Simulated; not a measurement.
Effect of the nuclear size on neutral flerovium, [Rn] 5f14 6d10 7s2 7p2. Calculated with a radial shooting solver on a logarithmic mesh with Libxc functionals: Dirac Kohn-Sham, PBE, spin-unpolarised, spherical densities, finite nucleus; open shells are shared between the two j in proportion to 2j + 1; Fermi nuclear charge, rms radius 6.1 fm. The rms radius is varied about that value; shifts are against it.

[
 {"rms radius (fm)": "5.2735", "total energy shift (eV)": "-853", "density at nucleus (e/bohr^3)": "4.838e+07", "1s1/2 shift (meV)": "-300000", "2s1/2 shift (meV)": "-65600", "6s1/2 shift (meV)": "-346", "6p1/2 shift (meV)": "-52.2", "7s1/2 shift (meV)": "-45.5", "7p1/2 shift (meV)": "-2.37", "7p3/2 shift (meV)": "2.40"},
 {"rms radius (fm)": "5.8656", "total energy shift (eV)": "-245", "density at nucleus (e/bohr^3)": "4.362e+07", "1s1/2 shift (meV)": "-86100", "2s1/2 shift (meV)": "-18800", "6s1/2 shift (meV)": "-99.2", "6p1/2 shift (meV)": "-15.0", "7s1/2 shift (meV)": "-13.0", "7p1/2 shift (meV)": "-0.685", "7p3/2 shift (meV)": "0.692"},
 {"rms radius (fm)": "6.1036", "total energy shift (eV)": "0", "density at nucleus (e/bohr^3)": "4.196e+07", "1s1/2 shift (meV)": "0.000", "2s1/2 shift (meV)": "0.000", "6s1/2 shift (meV)": "0.000", "6p1/2 shift (meV)": "0.000", "7s1/2 shift (meV)": "0.000", "7p1/2 shift (meV)": "0.000", "7p3/2 shift (meV)": "0.000"},
 {"rms radius (fm)": "6.5431", "total energy shift (eV)": "453", "density at nucleus (e/bohr^3)": "3.921e+07", "1s1/2 shift (meV)": "159000", "2s1/2 shift (meV)": "34800", "6s1/2 shift (meV)": "183", "6p1/2 shift (meV)": "27.9", "7s1/2 shift (meV)": "24.1", "7p1/2 shift (meV)": "1.27", "7p3/2 shift (meV)": "-1.28"},
 {"rms radius (fm)": "7.5685", "total energy shift (eV)": "1510", "density at nucleus (e/bohr^3)": "3.4e+07", "1s1/2 shift (meV)": "533000", "2s1/2 shift (meV)": "116000", "6s1/2 shift (meV)": "611", "6p1/2 shift (meV)": "93.7", "7s1/2 shift (meV)": "80.2", "7p1/2 shift (meV)": "4.29", "7p3/2 shift (meV)": "-4.30"}
]

Slopes of the eigenvalues against <r^2> in GHz/fm^2, as finite differences over the two radii next to the reference (eigenvalue slopes, not the field-shift constants of lines): 1s1/2 7060000, 2s1/2 1540000, 6s1/2 8120, 6p1/2 1230, 7s1/2 1070, 7p1/2 56.3, 7p3/2 -56.8.

Cost: 5 timed runs behind this needed 0.37 s of wall time each, on one thread (processor not recorded).
